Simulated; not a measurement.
Reaction (adduct formation): acetonitrile + `CB(Cl)Cl` → `CC#[N+][B-](C)(Cl)Cl`

Computed with an electronic-structure code on PBE0-D4/def2-TZVP structures; ΔE is electronic, products minus reactants. CCSD(T)/CBS adds triple-zeta CCSD(T) − MP2 to the extrapolated MP2 energy (def2 sets, frozen cores). This one scheme is used for every species. Functionals use def2-TZVPP. HSE06 is defined as in plane-wave codes.

**Question.** Is it downhill or uphill in electronic energy at CCSD(T)/CBS, and by how much? (Best estimate.)

**Answer.** The calculation gave: Downhill: ΔE = -34.5 kJ/mol.

**Question.** What do these levels give: LDA (SPW92), PBE-D4, B97M-V, PBE0-D4, B2PLYP, HSE06, CAM-B3LYP, LC-ωPBE, CCSD(T)/def2-SVP, CCSD(T)/def2-TZVPP, HF/def2-QZVPP, HF/CBS(def2)? (Estimate.)

**Answer.** Computed: LDA (SPW92) -75.9, PBE-D4 -39.9, B97M-V -26.8, PBE0-D4 -41.7, B2PLYP -20.7, HSE06 -31.5, CAM-B3LYP -22.6, LC-ωPBE -31.0, CCSD(T)/def2-SVP -25.3, CCSD(T)/def2-TZVPP -27.0, HF/def2-QZVPP 6.8, HF/CBS(def2) 6.8 kJ/mol.

Largest T1 diagnostic among the species: 0.012.

Leaving LDA and LC-ωPBE aside and taking each functional with its dispersion term where it has one, the values spread over 21.0 kJ/mol, from PBE0-D4 to B2PLYP. LDA lies −48.0 kJ/mol from PBE without D4. The D4 term adds −18.9 kJ/mol with B3LYP and −10.6 kJ/mol with PBE0; it sums over pairs of atoms, weighted by their polarisabilities, and B3LYP, whose exchange is more repulsive, gets the larger term.

B3LYP here is the variant with VWN-RPA as its local correlation; programs differ in this.

Wall times of runs on species here (6 to 13 atoms): CCSD(T)/def2-SVP single point (3 runs), 0.4 to 20 s each on 4 to 8 threads; PBE0-D4/def2-TZVPP single point (3 runs), 0.55 to 7 s each on 4 to 8 threads; CCSD(T)/def2-QZVPP single point, 35 s on 4 threads; PBE0-D4/def2-TZVP vibrational analysis (3 runs), 12 s to 7.5 min each on 4 to 8 threads. They ran on various AMD EPYC, Arm Neoverse and Intel Xeon processors. The hosts were shared, so the times are rough. The program was a development build.
